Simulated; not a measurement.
```yaml
crystal:
  periodic: [false, false, false]
  atoms:
    - {symbol: Ru, position_ang: [0.585297, -0.127867, 0.213059]}
    - {symbol: Ru, position_ang: [-1.193794, -0.459130, 1.066957]}
    - {symbol: H, position_ang: [0.608496, 0.587007, -1.280016]}
basis:
  gaussian: {orbitals: def2-TZVPD, initial_orbitals: start.molden}
total_charge: -1
hamiltonian: {xc: pbe}
correlation: {method: rpa}
scf: {omitted_lower_state_checks: [starts]}
```

The file start.molden holds the orbitals of an earlier run on this structure, at another level or in another basis.

```sh
$ dft run in.yaml --threads 4 --pin off --events-out ev --progress --plain --max-ram 3916MiB
```

Output, abridged:

```
Functional definition: PBE
822 factors; integrals over basis functions are off by at most 7.6e-4 eV
mean field evaluation 1: about -5180.7660 eV, gradient 4.9e0 eV
mean field evaluation 2: about -5180.8559 eV, gradient 4.7e-1 eV
mean field evaluation 4: about -5180.8569 eV, gradient 3.5e-1 eV
mean field evaluation 8: about -5180.8572 eV, gradient 7.1e-4 eV
mean field -5180.85719149 eV, -190.3929900760 hartree, gradient 6.5e-6 eV, S^2 0.000000; 0 other end points of the search recorded, 0 dependent functions left out; unrestricted orbitals would lower it
mean field evaluation 16: about -5130.8476 eV, gradient 2.8e0 eV
mean field evaluation 32: about -5134.1737 eV, gradient 1.1e-2 eV
reference -5129.12489748 eV, -188.4918633366 hartree; 17, 17 occupied and 72, 72 virtual orbitals, 822 factors
Error: the energy between an occupied orbital and the lowest state that it is excited into in its spin channel is -0.0410 eV and must be positive: a state without a gap has no random-phase energy
```

Problem. Can the result of this run be used?

Solution. No. The run stopped with an error. The reference has no gap: an occupied orbital lies above an empty one, and the correlation energy can't be formed.

Cost: the calculation behind this (3 atoms in its input) lasted 2.2 s of wall time on 4 threads of Arm Neoverse V2. The host was shared with other jobs. The program was a development build.
